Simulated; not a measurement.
A set of 12 reactions (substitution), with CCSD(T)/CBS values in kJ/mol:

```json
{"reaction": "`[CH3][Al]([NH2])[Br]` + `C=CS` → `C=CSC` + `[NH2][AlH][Br]`", "ΔE": "50.3"}
{"reaction": "`C[Si](C)(F)[SeH]` + `C=C[Si](N)(O)Cl` → `C=C[Si](N)(Cl)OC` + `C[SiH](F)[SeH]`", "ΔE": "102.3"}
{"reaction": "`BrC1CO1` + NH₃ → `NC1CO1` + HBr", "ΔE": "-9.4"}
{"reaction": "`[CH3][In]([F])[F]` + `[SH][InH2]` → `C[S][InH2]` + `[F][InH][F]`", "ΔE": "59.5"}
{"reaction": "`C[CH2][Mg][CH2]C` + `C#CO` → `C#COCC` + `C[CH2][MgH]`", "ΔE": "36.6"}
{"reaction": "`CCC(C)Br` + `[NH2][Sc]([OH])[OH]` → `C[O][Sc]([NH2])[OH]` + `CC(C)Br`", "ΔE": "54.1"}
{"reaction": "`CNB(C)C` + `O[SiH2]O[SiH](O)O` → `CO[SiH](O)O[SiH2]O` + `CB(C)N`", "ΔE": "19.2"}
{"reaction": "`OCCC[SiH3]` + `[AsH3]` → `OCC[AsH2]` + `C[SiH3]`", "ΔE": "-17.8"}
{"reaction": "`C=CS[Si](O)(O)O` + `N=O` → `C=CN=O` + `O[Si](O)(O)S`", "ΔE": "-40.1"}
{"reaction": "`CBCCF` + `CC(O)F` → `CC(F)OCCF` + `BC`", "ΔE": "87.4"}
{"reaction": "`CNB(C)N` + `OC(Cl)I` → `COC(Cl)I` + `CB(N)N`", "ΔE": "9.6"}
{"reaction": "`C[O][MgH]` + `[SiH3]C[AsH2]` → `C[AsH]C[SiH3]` + `[OH][MgH]`", "ΔE": "-74.7"}
```

Isolated molecules relaxed with PBE0-D4/def2-TZVP; ΔE leaves out vibrations. CBS: MP2 limit from def2 TZ/QZ plus the TZ coupled-cluster correction, frozen cores. This one scheme is used for every species. Functionals use def2-TZVPP. B3LYP here is the variant with VWN-RPA as its local correlation; programs differ in this. Elements past krypton have def2 core potentials. For As, Br, I, In, Mg, Sc, Se outer-core shells are correlated without core-valence functions, which leaves a few kJ/mol of doubt a bond. Scalar relativity is left out up to krypton. Each species was taken in one conformer, which may not be the lowest.

Task: Give the mean, mean absolute and largest difference (level minus CCSD(T)/CBS, kJ/mol) for: PBE-D4, PBE0-D4, B3LYP-D4, ωB97X-V, ωB97M-V, PBE, r2SCAN, HF/def2-TZVPP, SCS-MP2/def2-TZVPP, HF/def2-QZVPP, MP2/def2-QZVPP, HF/CBS(def2), MP2/CBS(def2), CCSD/CBS(def2). (Estimate.)

Result: Computed: 
```json
{"level": "PBE-D4", "mean": "-0.9", "mean absolute": "4.5", "largest": "8.6"}
{"level": "PBE0-D4", "mean": "-0.8", "mean absolute": "3.9", "largest": "-9.3"}
{"level": "B3LYP-D4", "mean": "-3.5", "mean absolute": "5.5", "largest": "-14.6"}
{"level": "ωB97X-V", "mean": "-3.8", "mean absolute": "5.7", "largest": "-17.4"}
{"level": "ωB97M-V", "mean": "-1.4", "mean absolute": "2.9", "largest": "-10.8"}
{"level": "PBE", "mean": "-1.4", "mean absolute": "5.2", "largest": "-13.4"}
{"level": "r2SCAN", "mean": "-2.0", "mean absolute": "4.6", "largest": "-13.5"}
{"level": "HF/def2-TZVPP", "mean": "-9.1", "mean absolute": "12.2", "largest": "-26.8"}
{"level": "SCS-MP2/def2-TZVPP", "mean": "-2.2", "mean absolute": "2.7", "largest": "-8.0"}
{"level": "HF/def2-QZVPP", "mean": "-9.3", "mean absolute": "12.5", "largest": "-26.8"}
{"level": "MP2/def2-QZVPP", "mean": "1.3", "mean absolute": "3.5", "largest": "-8.7"}
{"level": "HF/CBS(def2)", "mean": "-9.3", "mean absolute": "12.6", "largest": "-26.8"}
{"level": "MP2/CBS(def2)", "mean": "1.9", "mean absolute": "4.4", "largest": "-9.8"}
{"level": "CCSD/CBS(def2)", "mean": "-0.3", "mean absolute": "0.9", "largest": "-2.5"}
```

The largest T1 diagnostic in the set is 0.017, for `[F][InH][F]` (customary mark 0.02).

CCSD(T)/CBS is a level of theory with its own doubt, and the functionals carry their triple-zeta basis error, so these figures describe this set and don't rank the functionals.

Wall-clock times of runs on species here (2 to 15 atoms): PBE-D4/def2-TZVPP single point (48 runs), 0.35 to 16 s each on 2 to 4 threads, plus one NVIDIA H100 GPU for 10 of the runs; B3LYP-D4/def2-TZVPP single point (48 runs), 0.45 to 14 s each on 2 to 4 threads, plus one NVIDIA H100 GPU for 10 of the runs; B97M-V/def2-TZVPP single point (38 runs), 0.96 to 21 s each on 2 to 4 threads, plus one NVIDIA H100 GPU for 4 of the runs; wB97M-V/def2-TZVPP single point (48 runs), 1.1 to 25 s each on 2 to 4 threads, plus one NVIDIA H100 GPU for 10 of the runs; PBE0-D4/def2-TZVP relaxation (48 runs), 1.4 s to 4.3 min each on 2 to 4 threads, plus one NVIDIA H100 GPU for 10 of the runs; PBE0-D4/def2-TZVP vibrational analysis (38 runs), 3.5 s to 3.9 min each on 2 to 4 threads, plus one NVIDIA H100 GPU for 4 of the runs. They ran on various AMD EPYC, Arm Neoverse and Intel Xeon processors (where recorded). Some hosts and some GPUs were shared, so the times are rough. The program was a development build.
